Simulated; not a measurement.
All-electron atom: Ac27+ in [Kr] 4d10 4f14 5s2.

Calculated with a radial shooting solver on a logarithmic mesh with Libxc functionals: non-relativistic Kohn-Sham, TPSS, spin-polarised, spherical densities, point nucleus; meta-GGA in the generalised Kohn-Sham scheme; relativity is left out, which matters for an element this heavy.

Energy parts (Ry):
part                        energy
total                  -46845.5428
kinetic                 46837.9020
electron-nucleus      -107869.3194
Hartree                 14956.4651
exchange-correlation     -770.5905

Orbitals (lengths in bohr, moments of r in powers of bohr; r(max) is where P^2 peaks; r(90%) holds 90 % of the orbital's charge):
\begin{tabular}{lrrrrrr}
orbital & occ. & eigenvalue (Ry) & r(max) & r(90%) & <1/r> & <r> \\ \hline
1s & 2 & -6947.246 & 0.01128 & 0.0302 & 88.46 & 0.01699 \\
2s & 2 & -1238.408 & 0.06107 & 0.109 & 20.95 & 0.07119 \\
2p & 6 & -1198.236 & 0.04730 & 0.0968 & 20.99 & 0.06006 \\
3s & 2 & -345.6718 & 0.1653 & 0.258 & 8.232 & 0.1775 \\
3p & 6 & -326.2304 & 0.1550 & 0.250 & 8.192 & 0.1685 \\
3d & 10 & -290.1156 & 0.1211 & 0.225 & 8.138 & 0.1462 \\
4s & 2 & -121.6411 & 0.3609 & 0.537 & 3.731 & 0.3782 \\
4p & 6 & -112.7315 & 0.3578 & 0.543 & 3.656 & 0.3778 \\
4d & 10 & -96.22903 & 0.3454 & 0.550 & 3.510 & 0.3739 \\
4f & 14 & -73.55575 & 0.2942 & 0.551 & 3.282 & 0.3591 \\
5s & 2 & -58.88913 & 0.7113 & 0.998 & 1.914 & 0.7189 \\
\end{tabular}

The highest occupied level is 5s at -801.23 eV. Summed over all electrons, <r^2> = 6.688 bohr^2, which gives a Langevin (diamagnetic) susceptibility term of -5.3 x 10^-6 cm^3/mol.

Timing: the run behind this took 0.22 s of wall time on one thread (processor not recorded).
